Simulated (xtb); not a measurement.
C₄H₁₀B, charge +1, singlet, geometry from GFN2-xTB (a state made from the parent by changing its charge).

Input for xtb:
```
$ xtb mol.xyz --gfn 0 --chrg 1 --json

# file mol.xyz
15

C      2.55840311    -0.08190363     0.34384352
C      1.34315519     0.10616801    -0.61063725
B     -0.00011712     0.05046448     0.00459779
C     -1.34337347    -0.01211733     0.61920615
C     -2.55814294    -0.03019330    -0.35405660
H      2.51946578    -1.04999294     0.83293452
H      3.47399174    -0.02242323    -0.23611446
H      2.57696127     0.69404291     1.10247809
H      1.48421289     1.06484087    -1.13195601
H      1.42909721    -0.65663692    -1.39929876
H     -1.48862428     0.83589983     1.30513126
H     -1.42547220    -0.90527514     1.25699397
H     -3.47375237    -0.08071644     0.22671747
H     -2.51495455    -0.89376601    -1.01002913
H     -2.58059119     0.86998213    -0.95998079
```

Q: What does this run give for the HOMO-LUMO gap, partial charges in atom order?

A: 
| Item | Result |
|---|---|
| HOMO-LUMO gap | 5.53 eV |
| partial charges in atom order | C1 -0.40, C2 -0.14, B3 0.09, C4 -0.14, C5 -0.40, H6 0.22, H7 0.22, H8 0.22, H9 0.17, H10 0.16, H11 0.17, H12 0.16, H13 0.22, H14 0.22, H15 0.22 |
